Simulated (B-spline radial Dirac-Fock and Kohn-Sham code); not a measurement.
# Auger decay of the 2s hole in Rn

System: neutral radon, configuration [Xe] 4f14 5d10 6s2 6p6.

These are calculated numbers from a radial atomic solver; the model is a relativistic independent-particle model: LDA orbitals of the hole state, radiative multipoles to third order, Auger rates from the Coulomb interaction with a continuum orbital, Dirac-Fock energies. Kinetic energies are configuration averages from the vacuum level; the two-hole energies are estimated from single-hole states.

| transition | kinetic energy (eV) | width (meV) | share (%) |
| --- | --- | --- | --- |
| L1-L3M4 | 300.5 | 3440 | 25.8 |
| L1-L3M5 | 437.9 | 4340 | 32.5 |
| L1-L2N7 | 459.9 | 270 | 2.0 |
| L1-L3N1 | 2292.1 | 252 | 1.9 |
| L1-L3N4 | 2828.2 | 466 | 3.5 |
| L1-L3N5 | 2859.8 | 561 | 4.2 |
| L1-L3N6 | 3170.9 | 349 | 2.6 |
| L1-L3N7 | 3178.3 | 426 | 3.2 |
| L1-M1M3 | 9964.0 | 232 | 1.7 |
| L1-M4M5 | 12057.8 | 306 | 2.3 |

Coster-Kronig rates are the weakest part of this model and often come out 1.5 to 2.5 times too large. The listed channels hold 80 % of the non-radiative rate. Summed by principal shells, of 13.3 eV in all: LLM 58.3 %, LLN 22.0 %, LMM 10.3 %, LMN 4.3 %, LLO 3.4 %, LMO 0.7 %.
